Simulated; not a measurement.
A structure relaxed at PBE-D4/def2-SVP, charge 0, doublet:

```
atom   x (Å)   y (Å)   z (Å)
  V1  -1.983  -2.310   0.336
  O2  -1.551  -0.625   0.110
  C3  -0.430   0.130  -0.008
  C4  -0.596   1.515  -0.225
  C5   0.535   2.329  -0.351
  C6   1.824   1.773  -0.263
  C7   1.979   0.393  -0.047
  C8   0.860  -0.438   0.081
  H9  -1.615   1.922  -0.290
 H10   0.410   3.409  -0.521
 H11   2.709   2.418  -0.363
 H12   2.986  -0.045   0.022
 H13   0.968  -1.518   0.250
Cl14  -0.976  -2.901   2.159
Cl15  -1.022  -3.340  -1.308
Cl16  -4.100  -2.710   0.417
```

Problem. Give its formula, name or SMILES.

Solution. V(OPh)Cl3 (C₆H₅Cl₃OV).

Problem. Summarise the bond lengths by kind (pairs closer than 1.2 times the sum of covalent radii, bridged metal pairs left out).

Solution. 6 × C–C 1.40 to 1.41 Å; 3 × Cl–V 2.16 to 2.17 Å; 1 × O–V 1.75 Å; 1 × C–O 1.36 Å; 5 × C–H 1.10 Å. The metal has 4 neighbours: O 1.75 Å, Cl 2.17 Å, Cl 2.17 Å, Cl 2.16 Å.

The PBE-D4/def2-SVP relaxation behind this (16 atoms in its input) took 49 s of wall time on 6 threads of Intel Xeon at 2.7 GHz. Launch command: `dft run in.yaml --threads 6 --pin off --events-out ev --progress --plain --max-ram 7833MiB`. The host was shared, and the program was a development build.
